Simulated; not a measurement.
The nuclear charge of neutral thorium is varied continuously with 90 electrons held in [Rn] 6d2 7s2. Method: scalar-relativistic Kohn-Sham, PBEsol, spin-polarised, spherical densities, finite nucleus; open shells are filled with parallel spins first (spin-orbit coupling, left out, can overturn this in heavy ions); Fermi nuclear charge, rms radius 5.7848 fm; computed with a radial shooting solver on a logarithmic mesh with Libxc functionals. By the Hellmann-Feynman theorem dE/dZ = E(electron-nucleus)/Z, the electronic potential at the nucleus (averaged over a nucleus of fixed radius). The scalar-relativistic energy here is not variational (the density holds large components alone), so the two differ by a part that grows with Z.

Z,E (hartree),E(electron-nucleus)/Z (hartree),HOMO,e(HOMO) (eV),<r> HOMO (bohr)
89.8,-26277.3699,-737.502,6d,-2.181,3.251
90,-26426.9346,-740.214,6d,-3.475,3.105
90.2,-26577.0585,-742.930,6d,-4.866,2.983
90.4,-26727.7426,-745.651,6d,-6.345,2.879
90.6,-26878.9880,-748.377,7s,-7.633,3.770
90.8,-27030.7957,-751.108,7s,-8.971,3.669
91,-27183.1671,-753.844,7s,-10.364,3.576

The central difference of E at Z = 90 is -749.221 hartree, to compare with the third column; the second derivative is -14 hartree.

Timing: 7 timed runs behind this needed 0.33 to 0.35 s of wall time each (median 0.34 s), on one thread (processor not recorded).
